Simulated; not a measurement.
Program: an electronic-structure code.

Input:

```yaml
crystal:
  periodic: [false, false, false]
  atoms:
    - { symbol: C, position_ang: [-1.401952, 0.737049, 1.895511] }
    - { symbol: S, position_ang: [0.339201, 0.488652, 1.406433] }
    - { symbol: C, position_ang: [0.132664, 0.067717, -0.373685] }
    - { symbol: C, position_ang: [-0.354755, -1.370774, -0.605239] }
    - { symbol: Si, position_ang: [1.809342, 0.452226, -1.216866] }
    - { symbol: H, position_ang: [-1.397377, 0.984911, 2.97513] }
    - { symbol: H, position_ang: [-2.004262, -0.181612, 1.747931] }
    - { symbol: H, position_ang: [-1.860215, 1.578761, 1.337096] }
    - { symbol: H, position_ang: [-0.593074, 0.797033, -0.799774] }
    - { symbol: H, position_ang: [-0.497161, -1.573169, -1.688123] }
    - { symbol: H, position_ang: [0.375015, -2.105035, -0.20828] }
    - { symbol: H, position_ang: [-1.325342, -1.556864, -0.100787] }
    - { symbol: H, position_ang: [2.06991, 1.931955, -1.207811] }
    - { symbol: H, position_ang: [2.917589, -0.261557, -0.491193] }
    - { symbol: H, position_ang: [1.768517, -0.039894, -2.641043] }
basis:
  gaussian: { orbitals: def2-SVP }
hamiltonian:
  xc: revpbe
  dispersion: d4
neb:
  order_check: false
  images: 9
  f_tol: 0.05
  max_iterations: 8
  spring: 50.0
  final_atoms:
    - { symbol: C, position_ang: [-1.41627291, 1.20368678, 1.4352662] }
    - { symbol: S, position_ang: [-0.10821022, -0.1722157, 1.38287023] }
    - { symbol: C, position_ang: [0.40608905, -0.61293233, -0.15741907] }
    - { symbol: C, position_ang: [-0.0071541, -2.00686761, -0.60534424] }
    - { symbol: Si, position_ang: [1.18910052, 0.6316794, -1.27111026] }
    - { symbol: H, position_ang: [-1.49744808, 1.57374611, 2.4780541] }
    - { symbol: H, position_ang: [-2.3682927, 0.74605054, 1.10671924] }
    - { symbol: H, position_ang: [-1.11623999, 2.01468622, 0.74484442] }
    - { symbol: H, position_ang: [0.85610324, 0.70441732, 1.86168629] }
    - { symbol: H, position_ang: [0.80713618, -2.47360647, -1.2019627] }
    - { symbol: H, position_ang: [-0.19763468, -2.68066961, 0.25870401] }
    - { symbol: H, position_ang: [-0.92260074, -2.03046684, -1.24229323] }
    - { symbol: H, position_ang: [1.86361264, 1.67393458, -0.40032839] }
    - { symbol: H, position_ang: [2.21358557, -0.03343709, -2.15887525] }
    - { symbol: H, position_ang: [0.27632623, 1.41139369, -2.20151135] }
  initial_path: idpp
  relax_end_points: true
```

Run as:

```bash
$ dft run input.yaml --threads 2 --pin off --max-ram 3072MiB --backend cpu --events-out ev --progress --plain --runs-dir out
```

Task: What happens when this is run?

Result: The input was rejected before any iteration.

```
Error: invalid value for `basis.gaussian`: such a run doesn't read neb.relax_end_points; remove what it names
```

Time and hardware: the revPBE-D4/def2-SVP path search behind this (15 atoms in its input) lasted 0.02 s of wall time on 2 threads of Arm Neoverse V1. The host was shared with other jobs. The program was a development build.
